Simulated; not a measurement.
Polarisability of the radon ion Rn2+, [Hg] 6p4, at imaginary frequency. Calculated with a radial shooting solver on a logarithmic mesh with Libxc functionals: scalar-relativistic Kohn-Sham, PBE, spin-unpolarised, spherical densities, finite nucleus; Fermi nuclear charge, rms radius 5.6915 fm. Response by self-consistent Sternheimer equations with the Hartree and adiabatic LDA kernel, the relativistic mass of each level held fixed and spin-orbit coupling left out.

w (hartree)  alpha1(iw) (bohr^3)
0.00266                    15.66
0.0143                     15.65
0.0360                     15.61
0.0697                     15.48
0.118                      15.15
0.186                      14.46
0.280                      13.21
0.413                      11.28
0.605                      8.786
0.892                      6.182
1.35                       3.950
2.12                       2.298
3.59                       1.156
6.94                      0.4388
17.5                      0.1036

Static values: alpha1 = 15.66 bohr^3 (2.320 angstrom^3; uncoupled 25.77). C6 = 134.7, triple-dipole C9 = 1487 atomic units. One-pole (London) frequency 4 C6 / (3 alpha1^2) = 0.733 hartree, against 0.917 for minus the highest occupied eigenvalue.

The run behind this took 1.9 s of wall time on one thread (processor not recorded).
